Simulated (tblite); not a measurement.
C5H5Ga (SMILES [Ga+].c1cc[cH-]c1), singlet, geometry from GFN2-xTB (such geometries of metal compounds can be far from the true shape); GFN1-xTB in tblite 0.6.0.

The tblite input:
```
$ tblite run mol.xyz --method gfn1 --charge 0 --spin 0 --etemp 2000 --json tblite.json --no-restart

# file mol.xyz
11

Ga     0.82046811     0.07834816    -0.84393474
C     -0.22664510    -1.09131291     1.11797043
C     -1.23694331    -0.96981387     0.14704436
C     -1.52780411     0.39740014    -0.00880099
C     -0.69726776     1.12088583     0.86580735
C      0.10689274     0.20081057     1.56219039
H      0.14049946    -2.01641121     1.53457804
H     -1.77666302    -1.78585216    -0.30787105
H     -2.32860640     0.80860100    -0.60360638
H     -0.75256370     2.18150219     1.05606823
H      0.77342765     0.43554862     2.37753887
```

The log (banner, timings and long lists left out):

```
xTB calculator
 | screened Coulomb repulsion
 | Coulomb electrostatics
 |  * isotropic Klopman-Ohno-Mataga-Nishimoto electrostatics
 |  * onsite third-order electrostatics
 | DFT-D3(BJ) dispersion correction

halogen bonding energy    0.0000000000000E+00 Eh
repulsion energy          2.3422566508828E-01 Eh
dispersion energy        -4.1531097161564E-03 Eh
number of electrons       2.8000000000000E+01 e
integral cutoff           4.0000000000000E+01 bohr

------------------------------------------------------------
  cycle        total energy    energy error   density error
------------------------------------------------------------
      1     -14.54306886025  -1.4773141E+01   6.7105936E-01
      2     -14.55408148172  -1.1012621E-02   3.9288886E-01
      3     -14.55384280341   2.3867832E-04   2.3843465E-02
      4     -14.55445769600  -6.1489259E-04   5.1952849E-03
      5     -14.55450651433  -4.8818330E-05   1.5471745E-03
      6     -14.55451113972  -4.6253917E-06   5.4673059E-05
      7     -14.55451114249  -2.7668126E-09   2.7039640E-05
      8     -14.55451114330  -8.0925666E-10   6.1181211E-08
------------------------------------------------------------

electronic energy        -1.4784583698669E+01 Eh
total energy             -1.4554511143296E+01 Eh

Post processing:
 | Mayer-Wiberg bond orders

[Info] JSON dump of results written to 'tblite.json'
```
